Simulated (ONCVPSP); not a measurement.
## Building the ONCV potential for At (Z = 85) (PBE, scalar-relativistic).

* Element: astatine (At)
* Generator: ONCVPSP 4.0.1
* Type: optimised norm-conserving Vanderbilt (ONCV)
* Functional: PBE
* Relativity: scalar-relativistic
* Frozen core: [Kr] 4d10 4f14
* Valence charge: 25
* Reference configuration: 5s2 5p6 5d10 6s1 6p6
* Partial waves: 5s+6s: rc 1.35 bohr, ncon 4, nbas 7, qcut 9.8 1/bohr, 3 projectors, debl 2.2 Ha; 5p+6p: rc 1.15 bohr, ncon 5, nbas 10, qcut 12.8 1/bohr, 2 projectors; 5d: rc 1.35 bohr, ncon 5, nbas 9, qcut 14 1/bohr, 1 projector
* Local potential: polynomial inside 1.10 bohr (lpopt 5, dvloc0 0 Ha)
* Core correction: none

Poles of the logarithmic derivatives, all-electron (AE) and pseudo (PS). s: poles at -6.5 (AE) and -6.5 (PS) Ha. p: poles at -1.9 (AE) and -1.9 (PS) Ha. d: poles at 0.3 (AE) and 0.3 (PS) Ha. Test radii: s 1.37, p 1.17, d 1.37 bohr.

- Cutoffs needed: 63 Ha and 73 Ha (the cutoffs (Ha) at which the residual kinetic energy of the hardest occupied pseudo-wave falls to 1 and 0.1 mHa per electron)
- Ghost test: no bound ghost flagged; GHOST(+) flagged for s at 589.1 eV
- Largest excitation error: -392 meV (all-electron minus pseudo) for 5s1 5p6 5d10 6s2 6p5, out of 4 test configurations

The ONCVPSP run behind this took 7.2 s of wall time on one thread (processor not recorded).
